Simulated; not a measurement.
The numbers below are computed, except where a source is named.
Q: Isoelectronic series with 2 electrons, all held in the configuration [He], which need not be the ground one along the series. Level of theory: scalar-relativistic Kohn-Sham, PBE, spin-unpolarised, spherical densities, point nucleus (a radial shooting solver on a logarithmic mesh with Libxc functionals). Total energies (hartree) and mean radii <r> (bohr):

ion     E (hartree)       1s
Ni26+    -774.41144  0.05361
Kr34+   -1295.82038  0.04117
Ru42+   -1959.72233  0.03321
Te50+   -2774.30712  0.02764
Nd58+    -3750.5056  0.02349
Er66+    -4902.8626  0.02026
Os74+    -6250.9001  0.01764
Po82+    -7821.3296  0.01545
U90+     -9651.8455  0.01357
Fm98+   -11798.1290  0.01191
Hs106+  -14348.1714  0.01039

Estimate the row of Lv114+.

A: E (hartree) -17456.2808; 1s 0.008956.

Cost: 12 timed runs behind this took 0.01 to 0.02 s of wall time each (median 0.02 s), on one thread (processor not recorded).
